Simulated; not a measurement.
Exchange energies: the exact (Fock) value of the Kohn-Sham orbitals and density-functional approximations, in hartree. Species: Cl2+ [Ne] 3s2 3p3; Ag [Kr] 4d10 5s1; Ir4+ [Xe] 4f14 5d5; Rn [Rn]; Ru11+ [Ar] 3d10 4s2 4p3. Method: non-relativistic Kohn-Sham, PBE, spin-polarised, spherical densities, point nucleus; computed with a radial shooting solver on a logarithmic mesh with Libxc functionals. Every spin shell is full or empty, so the densities are truly spherical. Functionals are evaluated on that one density, not self-consistently.

functional	Cl2+	Ag	Ir4+	Rn	Ru11+
exact	-26.8943	-143.872	-322.669	-387.363	-122.368
LDA	-24.775	-136.78	-310.28	-372.95	-115.83
B88	-26.888	-143.98	-323.02	-387.44	-122.39
PBE	-26.744	-143.32	-321.69	-385.89	-121.80
PBEsol	-25.961	-140.61	-316.91	-380.44	-119.35
PW91	-26.856	-143.93	-322.95	-387.37	-122.32
PW86	-27.019	-143.71	-321.60	-385.61	-122.23
SOGGA	-25.950	-140.59	-316.88	-380.42	-119.33
B86b	-26.911	-143.94	-322.82	-387.18	-122.36
G96	-26.915	-144.42	-324.30	-389.02	-122.75
EV93	-27.207	-143.57	-321.23	-385.12	-122.24
TPSS	-26.945	-143.56	-321.46	-385.49	-122.08
revTPSS	-26.761	-142.63	-319.89	-383.74	-121.26
SCAN	-26.966	-144.18	-322.98	-387.42	-122.60
r2SCAN	-26.895	-143.79	-322.23	-386.50	-122.24

Run times: 5 timed runs behind this took 0.18 to 0.43 s of wall time each (median 0.32 s), on one thread (processor not recorded).
